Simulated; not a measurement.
Consider the redistribution: `C=CBB(C)F` + `B[Se]C` → `C[Se]B(C)F` + `BBC=C`.

Calculated with an electronic-structure code (gas phase, PBE0-D4/def2-TZVP geometries, no zero-point term in ΔE). CBS: MP2 limit from def2 TZ/QZ plus the TZ coupled-cluster correction, frozen cores. For Se outer-core shells are correlated without core-valence functions, which leaves a few kJ/mol of doubt a bond. Scalar relativity is left out up to krypton. One conformer a species, not always the lowest.

`C=CBB(C)F`:

Cartesian coordinates in Å:
```
C 0.744 1.137 -2.403
C 0.649 0.212 -1.439
B 0.331 0.616 0.015
B 0.178 -0.453 1.316
C -1.172 -1.093 1.786
F 1.265 -0.758 2.042
H 0.983 0.891 -3.435
H 0.584 2.188 -2.179
H 0.821 -0.825 -1.724
H 0.144 1.792 0.197
H -1.029 -2.116 2.147
H -1.535 -0.508 2.642
H -1.962 -1.082 1.034
```

`B[Se]C`:

```xyz
8

B     0.286    0.487   -1.572
Se    1.067   -0.576   -0.226
C    -0.202   -0.401    1.244
H    -0.745    1.053   -1.374
H     0.879    0.552   -2.603
H    -1.015    0.250    0.931
H     0.314    0.024    2.103
H    -0.584   -1.388    1.497
```

`C[Se]B(C)F`:

```xyz
11

C    -1.732    0.300    0.643
Se   -0.133    0.958    1.546
B     1.257    0.293    0.367
C     1.065   -0.533   -0.941
F     2.495    0.610    0.749
H    -2.581    0.645    1.230
H    -1.730   -0.787    0.614
H    -1.796    0.712   -0.362
H     0.044   -0.860   -1.132
H     1.393    0.072   -1.794
H     1.717   -1.411   -0.920
```

`BBC=C`:

```xyz
10

B    -1.105    1.775    0.168
B    -0.483    0.265    0.337
C     0.665   -0.407   -0.446
C     1.048   -1.659   -0.171
H    -0.700    2.711    0.803
H    -2.038    2.007   -0.553
H    -0.995   -0.415    1.196
H     1.196    0.114   -1.241
H     0.557   -2.231    0.611
H     1.853   -2.159   -0.705
```

```tsv
species	CCSD(T)/CBS(def2) energy (Eh)
`C=CBB(C)F`	-267.77222
`B[Se]C`	-2466.56684
`C[Se]B(C)F`	-2605.10413
`BBC=C`	-129.22973
```

(1) Work out ΔE.

Largest T1 diagnostic among the species: 0.013.

Results:

(1) ΔE = (-2605.10413) + (-129.22973) − (-267.77222) − (-2466.56684) = 0.00520 Eh = +3.3 kcal/mol.

The D4 term adds −0.8 kcal/mol with B3LYP and −0.4 kcal/mol with PBE0; it sums over pairs of atoms, weighted by their polarisabilities, and B3LYP, whose exchange is more repulsive, gets the larger term. In def2-TZVPP, CCSD(T) changes the Hartree–Fock value by +1.2 kcal/mol (the triples alone add +0.3 kcal/mol) and MP2 changes it by +0.9 kcal/mol.

B3LYP here is the variant with VWN-RPA as its local correlation; programs differ in this.

Wall times of runs on species here (8 to 13 atoms): PBE0-D4/def2-TZVPP single point (4 runs), 2.6 to 6 s each on 2 to 4 threads; PBE0-D4/def2-TZVP relaxation (4 runs), 24 to 51 s each on 2 to 4 threads; CCSD(T)/def2-TZVPP single point (4 runs), 6 s to 8.1 min each on 2 to 4 threads, plus one NVIDIA H100 GPU for one of the runs; PBE0-D4/def2-TZVP vibrational analysis (3 runs), 1.9 to 5.4 min each on 2 to 4 threads. The processor was Arm Neoverse V1 (where recorded). Some hosts and some GPUs were shared, and the program was a development build.
